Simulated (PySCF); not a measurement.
Job file and geometry (Å, from GFN2-xTB) of a spin–spin coupling run on `[BH3-][NH2+]C1CC1`, C3H10BN, B3LYP/pcJ-1 indirect spin-spin coupling, non-relativistic, gas phase in PySCF 2.14.0, density-fitted response routines; density fitting, a coarse starting grid and PySCF grid level 2 are the driver's defaults:

```
$ OMP_NUM_THREADS=1 python probes_run.py task.json out

{"job": {"kind": "j", "xc": "B3LYP", "basis": "pcJ-1"}, "charge": 0, "multiplicity": 1}
B     -2.059830    -0.327537     0.226281
N     -0.736851     0.579545    -0.179090
C      0.448009    -0.192253    -0.471936
C      1.403221    -0.497118     0.634726
C      1.797430     0.463066    -0.451636
H     -2.917754     0.470849     0.447478
H     -2.292955    -1.007166    -0.723890
H     -1.747910    -0.955397     1.187152
H     -1.015980     1.135410    -0.983006
H     -0.569604     1.203383     0.604760
H      0.248494    -0.960609    -1.206628
H      1.866172    -1.470503     0.660699
H      1.184905    -0.098559     1.613761
H      2.534558     0.151129    -1.174838
H      1.853680     1.513750    -0.205746
```

Question: What does the program print?

Answer: 
```
coarse grid: 11608 points
cycle   1  E = -199.8213927765  dE =  4.657e-01  |g| = 4.632e-01  |ddm| = 2.825e+00
cycle   2  E = -199.8299009929  dE = -8.508e-03  |g| = 4.499e-01  |ddm| = 9.386e-01
cycle   3  E = -199.8878177349  dE = -5.792e-02  |g| = 5.741e-02  |ddm| = 4.399e-01
cycle   4  E = -199.8883793288  dE = -5.616e-04  |g| = 2.775e-02  |ddm| = 6.780e-02
cycle   5  E = -199.8885665329  dE = -1.872e-04  |g| = 5.186e-03  |ddm| = 2.580e-02
cycle   6  E = -199.8885719398  dE = -5.407e-06  |g| = 2.321e-03  |ddm| = 6.285e-03
final grid: 109544 points
cycle   7  E = -199.9251961915  dE = -9.908e-05  |g| = 8.248e-03  |ddm| = 2.333e-02
cycle   8  E = -199.9251849538  dE =  1.124e-05  |g| = 1.097e-02  |ddm| = 1.420e-02
cycle   9  E = -199.9252119132  dE = -2.696e-05  |g| = 6.865e-04  |ddm| = 8.119e-03
cycle  10  E = -199.9252119570  dE = -4.377e-08  |g| = 5.258e-04  |ddm| = 8.110e-04
cycle  11  E = -199.9252120174  dE = -6.043e-08  |g| = 5.008e-05  |ddm| = 3.642e-04
cycle  12  E = -199.9252120180  dE = -5.798e-10  |g| = 1.154e-05  |ddm| = 5.381e-05
converged SCF energy = -199.9252120180

Indirect spin-spin couplings (Hz)
  i      j    bonds     total        FC       PSO       DSO        SD
  0 B    1 N    1     -2.107    -1.366    -0.142    -0.081    -0.519
  0 B    2 C    2     -0.368    -0.242    -0.119     0.005    -0.013
  0 B    3 C    3      0.526     0.538     0.014    -0.029     0.004
  0 B    4 C    3      1.597     1.662     0.025    -0.099     0.008
  0 B    5 H    1    103.676   103.396    -0.518     0.632     0.166
  0 B    6 H    1    106.606   106.341    -0.564     0.661     0.167
  0 B    7 H    1    107.595   107.332    -0.588     0.673     0.179
  0 B    8 H    2     -3.040    -3.045     0.270    -0.330     0.066
  0 B    9 H    2     -2.936    -2.964     0.270    -0.309     0.068
  0 B   10 H    3      1.584     1.584    -0.028     0.034    -0.006
  0 B   13 H    4      0.163     0.178     0.380    -0.402     0.007
  0 B   14 H    4     -0.175    -0.170     0.315    -0.339     0.019
  1 N    2 C    1     -8.873    -8.091     0.059    -0.101    -0.739
  1 N    3 C    2      0.014    -0.101     0.094     0.008     0.013
  1 N    4 C    2      1.255     1.086     0.142     0.011     0.016
  1 N    5 H    2     -3.831    -3.804    -0.017    -0.014     0.004
  1 N    6 H    2     -1.352    -1.307    -0.009    -0.016    -0.020
  1 N    7 H    2     -0.977    -0.934    -0.005    -0.018    -0.020
  1 N    8 H    1    -74.650   -72.301    -1.974    -0.321    -0.054
  1 N    9 H    1    -74.082   -71.662    -2.020    -0.342    -0.058
  1 N   10 H    2     -4.320    -4.221    -0.163     0.072    -0.008
  1 N   11 H    3     -2.122    -2.140    -0.151     0.176    -0.007
  1 N   12 H    3     -3.186    -3.183    -0.020    -0.020     0.037
  1 N   13 H    3     -0.894    -0.917    -0.147     0.181    -0.011
  1 N   14 H    3     -2.739    -2.775    -0.007    -0.004     0.049
  2 C    3 C    1     18.749    19.697    -1.164     0.216         -
  2 C    4 C    1     14.613    15.404    -1.004     0.213         -
  2 C    5 H    3     13.085    13.123     0.274    -0.312         -
  2 C    6 H    3      4.756     4.763    -0.097     0.090         -
  2 C    7 H    3      2.515     2.535    -0.112     0.092         -
  2 C    8 H    2     -2.672    -2.672     0.278    -0.278         -
  2 C    9 H    2     -4.108    -4.279     0.445    -0.274         -
  2 C   10 H    1    188.928   187.918    -0.107     1.118         -
  2 C   11 H    2     -0.814    -0.883     0.334    -0.264         -
  2 C   12 H    2     -3.585    -3.643     0.319    -0.262         -
  2 C   13 H    2     -0.355    -0.467     0.381    -0.268         -
  2 C   14 H    2     -2.870    -2.965     0.368    -0.273         -
  3 C    4 C    1     14.159    14.556    -0.568     0.171         -
  3 C    7 H    4      0.446     0.454    -0.139     0.131         -
  3 C    8 H    3      7.455     7.541     0.502    -0.589         -
  3 C    9 H    3      2.356     2.302    -0.034     0.089         -
  3 C   10 H    2     -1.247    -1.265     0.341    -0.323         -
  3 C   11 H    1    172.697   171.278     0.618     0.801         -
  3 C   12 H    1    166.243   164.702     0.694     0.847         -
  3 C   13 H    2     -2.512    -2.665     0.529    -0.375         -
  3 C   14 H    2     -1.981    -2.100     0.472    -0.353         -
  4 C    5 H    4      1.523     1.540     0.251    -0.267         -
  4 C    6 H    4     -0.177    -0.140     0.213    -0.250         -
  4 C    8 H    3      1.271     1.316     0.139    -0.185         -
  4 C    9 H    3      1.098     1.053     0.047    -0.003         -
  4 C   10 H    2      0.728     0.696     0.368    -0.336         -
  4 C   11 H    2     -2.399    -2.540     0.520    -0.380         -
  4 C   12 H    2     -1.895    -2.001     0.462    -0.356         -
  4 C   13 H    1    169.078   167.561     0.725     0.792         -
  4 C   14 H    1    164.087   162.427     0.828     0.831         -
  5 H    6 H    2     -9.600    -9.542     1.458    -1.516         -
  5 H    7 H    2     -9.556    -9.498     1.448    -1.505         -
  5 H    8 H    3      1.726     1.825     0.030    -0.129         -
  5 H    9 H    3      1.906     2.005    -0.073    -0.027         -
  5 H   10 H    4     -0.201    -0.117     1.096    -1.180         -
  5 H   14 H    5     -0.156    -0.105     0.648    -0.699         -
  6 H    7 H    2     -9.109    -9.068     1.407    -1.448         -
  6 H    8 H    3      2.042     2.155     0.087    -0.199         -
  6 H    9 H    3      8.261     8.367     2.488    -2.593         -
  6 H   10 H    4     -0.263    -0.309    -1.253     1.299         -
  7 H    8 H    3      8.564     8.667     2.521    -2.624         -
  7 H    9 H    3      1.928     2.044     0.061    -0.177         -
  8 H    9 H    2    -11.050   -11.315     4.468    -4.204         -
  8 H   10 H    3      1.160     1.319     0.777    -0.936         -
  8 H   11 H    4      1.457     1.552     2.143    -2.238         -
  8 H   12 H    4     -0.831    -0.724     1.904    -2.012         -
  8 H   13 H    4     -0.246    -0.128     1.085    -1.203         -
  8 H   14 H    4     -0.243    -0.118    -0.017    -0.108         -
  9 H   10 H    3     14.144    14.215     3.586    -3.657         -
  9 H   11 H    4     -0.391    -0.307     1.660    -1.744         -
  9 H   12 H    4     -0.341    -0.445    -1.852     1.956         -
  9 H   13 H    4     -0.367    -0.274     1.792    -1.884         -
  9 H   14 H    4     -0.309    -0.332    -1.290     1.314         -
 10 H   11 H    3      8.729     8.804     0.232    -0.307         -
 10 H   12 H    3      4.003     4.082     2.703    -2.781         -
 10 H   13 H    3      7.460     7.532     0.296    -0.368         -
 10 H   14 H    3      4.292     4.361     2.734    -2.802         -
 11 H   12 H    2     -8.588    -8.735     3.127    -2.981         -
 11 H   13 H    3     11.221    11.291     0.453    -0.523         -
 11 H   14 H    3      7.450     7.497     2.784    -2.831         -
 12 H   13 H    3      7.545     7.593     2.783    -2.832         -
 12 H   14 H    3     12.078    12.147     0.302    -0.371         -
 13 H   14 H    2     -7.783    -7.947     3.179    -3.015         -
```

Size and cost of the density-fitted run: 235 basis functions, 87 s wall time on 1 thread of an Intel Xeon, shared host; peak memory 0.95 GiB.
